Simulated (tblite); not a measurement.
Species: C5H10FNSi2.
Numbering: `[CH3:1][C@H:2]([SiH3:3])[SiH2:4]/[C:5]([C:6]#[N:7])=[CH:8]\[F:9]` (hydrogens: H10, H11, H12 on C1; H13 on C2; H14, H15, H16 on Si3; H17, H18 on Si4; H19 on C8)

Computed geometry: GFN2-xTB, gas phase.

**Question.** Give the optimised bond lengths and angles.

**Answer.** 
| bond | length (Å) | order |
| --- | --- | --- |
| C1–C2 | 1.529 | single |
| C2–Si3 | 1.914 | single |
| C2–Si4 | 1.901 | single |
| Si4–C5 | 1.905 | single |
| C5–C6 | 1.401 | single |
| C6≡N7 | 1.148 | triple |
| C5=C8 | 1.328 | double |
| C8–F9 | 1.339 | single |
| C1–H10, C1–H11, C1–H12 | 1.089 | single |
| C2–H13 | 1.097 | single |
| Si3–H14, Si3–H15, Si3–H16 | 1.464 | single |
| Si4–H17 | 1.468 | single |
| Si4–H18 | 1.463 | single |
| C8–H19 | 1.083 | single |

Bonds in one row agree within 0.01 Å and their mean is given. Orders are formal, as drawn. A selection of angles:
| angle | degrees |
| --- | --- |
| C1–C2–Si3 | 110.7 |
| C1–C2–Si4 | 110.1 |
| Si3–C2–Si4 | 113.9 |
| C2–Si4–C5 | 107.7 |
| Si4–C5–C6 | 117.4 |
| Si4–C5–C8 | 123.2 |
| C6–C5–C8 | 119.4 |
| C5–C6–N7 | 176.3 |
| C5–C8–F9 | 121.3 |

Torsions: C1–C2–Si4–C5 -175° (antiperiplanar); C2–Si4–C5–C6 85° (synclinal); Si4–C5–C8–F9 0° (synperiplanar).

Si3 (SiH3 silicon) is tetrahedral (angles from 108.4° to 110.6°). The C–C distances run from 1.328 Å (C5=C8, drawn double) to 1.529 Å (C1–C2, drawn single), a spread of 0.201 Å. Si4 (SiH2 silicon) is tetrahedral (angles from 106.2° to 112.8°). Of the pairs four or more bonds apart, Si3···C8 is among the closest relative to their van der Waals radii: 3.93 Å, 103 % of the sum of Bondi's values.

Point group: C1 (no symmetry element, even within 0.4 Å). Its lowest GFN2-xTB frequency is 13 cm⁻¹, too small to tell a flat minimum from a shallow saddle. One conformer, not necessarily the lowest.

On an AMD EPYC 9R45 with one thread, on a shared host, this took 0.74 s. That covers the optimisation of the geometry.
